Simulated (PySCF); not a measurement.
# How the method moves the HOMO and LUMO of `[AsH3+][AlH2-][CH]1CCC1`

Compound: C4H12AlAs.
Structure used (PBE0-D3(BJ)/def2-SVP), in Å, numbered top down from 1:
```
atom  x, y, z in Å
As1    2.1474    0.3863   -1.0130
Al2    1.1802   -1.2568    0.8062
C3    -0.7253   -0.7115    0.8339
C4    -1.0405    0.8014    0.9774
C5    -1.4027    0.8399   -0.5196
C6    -1.4822   -0.6988   -0.5217
H7     2.1070    1.8820   -0.8071
H8     3.6234    0.2715   -1.3158
H9     1.6568    0.3640   -2.4415
H10    1.5881   -2.5996    0.0268
H11    2.1496   -0.7417    1.9779
H12   -1.2045   -1.3417    1.6058
H13   -0.2393    1.4782    1.3220
H14   -1.9219    0.9923    1.6113
H15   -2.3072    1.3966   -0.8095
H16   -0.5784    1.2219   -1.1460
H17   -2.5229   -1.0505   -0.4301
H18   -1.0344   -1.2267   -1.3817
```

Basis pcSseg-1 throughout (PySCF), one geometry. Isolated species at its PBE0-D3(BJ)/def2-SVP geometry (one conformer only). The calculation is non-relativistic, for arsenic too.

Task: How do the orbital energies, the gap and the dipole change with the method?

Result: 
```
   method                    kind  HOMO (eV)  LUMO (eV)  gap (eV)  μ (D)  SCF cycles
     BLYP                     GGA      -5.50      -1.01      4.49   3.23          13
     OPBE                     GGA      -5.57      -1.00      4.57   3.40          12
      PBE                     GGA      -5.61      -1.12      4.49   3.33          12
      LDA                     LDA      -5.68      -1.27      4.40   3.40          13
     BP86                     GGA      -5.72      -1.20      4.52   3.32          12
    B97-2           global hybrid      -6.57      -0.33      6.24   3.40          11
BHandHLYP           global hybrid      -7.93       0.53      8.46   3.45          10
CAM-B3LYP  range-separated hybrid      -8.13       0.65      8.78   3.46          10
  wB97X-D  range-separated hybrid      -8.65       1.42     10.07   3.48          11
  LC-wPBE  range-separated hybrid      -9.45       1.80     11.25   3.63          11
       HF            Hartree–Fock      -9.70       2.64     12.34   3.59          10
```

The HOMO spans 4.19 eV, from BLYP down to HF, and the gap runs from 4.40 eV (LDA) to 12.34 eV (HF). Over the methods BLYP (0 %), OPBE (0 %), PBE (0 %), LDA (0 %), BP86 (0 %), B97-2 (21 %), BHandHLYP (50 %), HF (100 %), a straight line through the gap against the share of exact exchange rises by 0.79 eV for each 10 % (correlation coefficient 1.000). The dipole ranges from 3.23 D (BLYP) to 3.63 D (LC-wPBE). This basis has no diffuse functions.

Time and hardware: 10 timed runs behind this (inputs of 18 atoms) needed 17 to 52 s of wall time each (median 39 s), on one thread (processor not recorded). Among them: HF/pcSseg-1 NMR shielding, 17 s; B97-2/pcSseg-1 NMR shielding, 28 s; wB97X-D/pcSseg-1 NMR shielding, 39 s; CAM-B3LYP/pcSseg-1 NMR shielding, 39 s; OPBE/pcSseg-1 NMR shielding, 40 s; LC-wPBE/pcSseg-1 NMR shielding, 52 s. Each time covers all that its run computed.
